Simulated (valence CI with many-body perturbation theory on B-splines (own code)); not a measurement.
Results of a calculation; reference values are marked as such.
## P⁹⁺: input, log and results

The program does CI of the valence electrons with many-body perturbation theory for a frozen closed Dirac-Fock core.

Command, and the settings that its task file holds:

```sh
python run_cv.py task.json out
```

```
atom P  Z=15  mass_number=31  rms_radius_fm=3.1889
core [He]
valence 2s4
avg = 1
basis = S
breit = 1
cap = 10000
capref = 1200
cscale = 1
de = 0.0
dress = 0
eps = 2e-08
extrap = 1
h = 0.27
hh = 1
l2 = 3
lcore = 6
maxit = 60
n2 = 5
natural = 1
nlev = 20
nno = [3, 3, 3, 2, 1]
nroot = 26
nsp = [3, 3, 2, 1, 0]
pt2 = 1
qed = 1
rpa = 1
s1 = 1
s2 = 1
s3 = 1
screen = 1
tol = 2e-05
whole = 1
```

Task: What became of the run, and why?

Result: It gave no result: a shell was given more electrons than it holds. The program said: "a valence shell holds more than 4l+2 electrons".
